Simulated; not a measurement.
**Which method gave which barrier?**

Saddle point of CH8ClNSi, closed shell (CH₆ClNSi ([CH3][NH][SiH2][Cl]) + H₂ → SiH₃Cl ([SiH3][Cl]) + CH₅N ([CH3][NH2]); bonds formed: Si1–H8, N2–H7; bonds broken: Si1–N2, H7–H8), PBE0-D4/def2-TZVP structure:

Si1  (-0.503, 0.733, 0.959)
N2  (0.528, -0.384, -0.111)
C3  (-0.008, -0.897, -1.370)
H4  (-1.742, -0.115, 0.963)
H5  (-0.916, 1.934, 0.198)
Cl6  (-0.262, 0.831, 3.019)
H7  (1.217, 0.624, 0.138)
H8  (1.178, 1.454, 0.854)
H9  (0.948, -1.121, 0.450)
H10  (0.741, -1.494, -1.892)
H11  (-0.898, -1.508, -1.201)
H12  (-0.282, -0.057, -2.008)
(Å)

Computed with an electronic-structure code (basis: def2-TZVPP, with def2-QZVPP for the basis limit); correlated methods freeze the cores. B3LYP uses VWN-RPA correlation. Extrapolation: Hartree–Fock as exp(−7.88 √X), correlation as X^−2.97. Four methods, as single points on the PBE0-D4 structures, gave these electronic barriers from the start structure: 198.8, 207.6, 224.7, 272.0 kJ/mol.

**Question.** The methods were, in alphabetical order, B3LYP-D4, BHLYP-D4, BLYP-D4, HF. Which gave which? (A judgement: the text doesn't fix the answer.)

**Answer.** By the calculation: BLYP-D4 198.8; B3LYP-D4 207.6; BHLYP-D4 224.7; HF 272.0 kJ/mol. For comparison, CCSD(T) at an estimated basis limit (MP2 extrapolated from triple and quadruple zeta, plus CCSD(T) − MP2 in triple zeta) gives 213.5 kJ/mol.

T1 diagnostic: at most 0.011.

Labels in which every atom is bracketed show which atoms are joined, not bond orders.

For scale, one of the runs: CCSD(T)/def2-TZVPP, 258 basis functions (an equivalent command: `dft run in.yaml --threads 4`). Hardware: 4 CPU threads, shared host. Wall time 120 s; peak host memory 5.7 GiB.
